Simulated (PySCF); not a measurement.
Compound: Ag(dadH)Cl2, C2H4AgCl2N2 (doublet state).
Structure used (PBE0-D3(BJ)/def2-SVP), in Å, numbered top down from 1:
```
atom  x, y, z in Å
Ag1   -1.1539   -1.1935    0.0321
N2     1.0964   -0.8079    0.0720
C3     1.4584    0.4035   -0.0353
C4     0.3963    1.4448   -0.0045
N5    -0.8091    1.0544   -0.0642
H6     1.8331   -1.5139    0.0322
H7     2.5055    0.7235   -0.1448
H8     0.6968    2.5012    0.0646
H9    -1.5329    1.7735   -0.0245
Cl10  -3.4755   -0.9549    0.2997
Cl11  -0.9170   -3.5162   -0.1964
```

Computed, not measured: PBE0-D3(BJ)/def2-SVP geometry optimisation, gas phase, def2 core potentials past Kr (PySCF).

Take the most abundant isotopes and a rigid rotor. The values belong to one conformer.

Q: Give the principal moments of inertia and the rotational constants in cm⁻¹.

A: Ia = 311.00, Ib = 494.84, Ic = 802.53 u·Å²; 505379 MHz·u·Å²/I gives 1625, 1021 and 629.7 MHz, that is A = 0.05420, B = 0.03407, C = 0.02101 cm⁻¹.

Q: Classify the top.

A: An asymmetric top; Ray's κ = -0.213.

Q: What does the inertial defect say?

A: Not planar: Δ = Ic − Ia − Ib = -3.31 u·Å². For a rigid frame Δ = −2 Σ m c², so Σ m c² = 1.66 u·Å² lies off the ab plane: 0.13 from hydrogen and 1.53 from heavier atoms. The atom farthest from that plane is 0.26 Å away.

Q: Give the other two planar moments, Paa and Pbb, and the rms extents of the mass along the axes.

A: Paa = Σ m a² = (Ib + Ic − Ia)/2 = 493.18 and Pbb = Σ m b² = (Ia + Ic − Ib)/2 = 309.34 u·Å². With the mass M = 232.88 u, the rms extents √(P/M) along a, b and c are 1.46, 1.15, 0.08 Å.

Q: List the rotational levels J(Ka,Kc) to J = 2 (MHz).

A: Above 0(0,0):
J = 1: 1(0,1) 1651, 1(1,1) 2255, 1(1,0) 2646
J = 2: 2(0,2) 4815, 2(1,2) 5165, 2(1,1) 6340, 2(2,1) 8151, 2(2,0) 8289
Those of J = 1 are B + C, A + C and A + B.

Q: Which lines would a microwave search look for?

A: The dipole components are |μa| = 12.04 D, |μb| = 0.00 D, |μc| = 0.00 D; the symmetry axis of this C2 structure is a, so μb and μc vanish by symmetry and there are no b-type or c-type lines. Some of the stronger lines:

```tsv
type	branch	J(Ka,Kc)	MHz	lower level (cm⁻¹)
a	Q	1(1,0) ← 1(1,1)	392	0.075
a	Q	2(1,1) ← 2(1,2)	1175	0.172
a	R	1(0,1) ← 0(0,0)	1651	0.000
a	R	2(1,2) ← 1(1,1)	2911	0.075
a	R	2(0,2) ← 1(0,1)	3164	0.055
a	R	2(1,1) ← 1(1,0)	3694	0.088
```

Q: Estimate the classical rotational partition function at 25 K, 50 K and 500 K.

A: Point group C2, symmetry number σ = 2; q = (√π/σ)·√((kT/h)³/(ABC)), k/h = 20836.6 MHz/K: 10300 at 25 K, 29200 at 50 K, 922000 at 500 K.

For this open shell read J as N, the rotation without spin; fine and hyperfine splittings come on top. PBE0-D3(BJ)/def2-SVP frequencies: not computed here. ⟨S²⟩ = 0.755 (exact for a doublet: 0.75). Constants of a rigid frame at the computed geometry: no zero-point averaging, no centrifugal distortion. Quadrupole hyperfine structure (14N, 35Cl) is left out.

The PBE0-D3(BJ)/def2-SVP geometry optimisation behind this (11 atoms in its input) took 3.7 min of wall time on one thread of AMD EPYC 9R14, with a peak memory of 0.67 GiB. The host was shared with other jobs, which can slow a run.
